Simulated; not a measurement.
Pa54.6+, configuration [Kr] 4d0.4 (fractional occupations, a model configuration). Calculated with a radial shooting solver on a logarithmic mesh with Libxc functionals: scalar-relativistic Kohn-Sham, PBE, spin-unpolarised, spherical densities, finite nucleus; Fermi nuclear charge, rms radius 5.6995 fm.

Unscreened Slater integrals over Kohn-Sham orbitals (hartree).

integral,value
"F0(4d,4d)",2.9271
"F2(4d,4d)",1.4856
"F4(4d,4d)",1.0145
"F0(4d,4p)",2.9049
"F2(4d,4p)",1.4791
"G1(4d,4p)",1.8247
"G3(4d,4p)",1.1747
"F0(4d,4s)",2.9670
"G2(4d,4s)",1.4723
"F0(4d,3d)",3.7311
"F2(4d,3d)",1.1419
"F4(4d,3d)",0.58132
"G0(4d,3d)",0.35870
"G2(4d,3d)",0.46572
"G4(4d,3d)",0.36970
"F0(4p,4p)",2.8930
"F2(4p,4p)",1.4983
"F0(4p,4s)",2.9520
"G1(4p,4s)",1.9757
"F0(4p,3d)",3.6571
"F2(4p,3d)",1.0737
"G1(4p,3d)",0.34613
"G3(4p,3d)",0.35278
"F0(4s,4s)",3.0179
"F0(4s,3d)",3.7678
"G2(4s,3d)",0.37065
"F0(3d,3d)",6.5996
"F2(3d,3d)",3.3850
"F4(3d,3d)",2.1833

Derived for the open shells (J is the average intra-shell exchange parameter used in DFT+U). 4d: Racah B = F2/49 - 5 F4/441 = 0.01882 hartree, C = 35 F4/441 = 0.08051 hartree, C/B = 4.28, F4/F2 = 0.683, J = (F2 + F4)/14 = 0.1786 hartree.

Timing: the calculation behind this needed 0.11 s of wall time on one thread (processor not recorded).
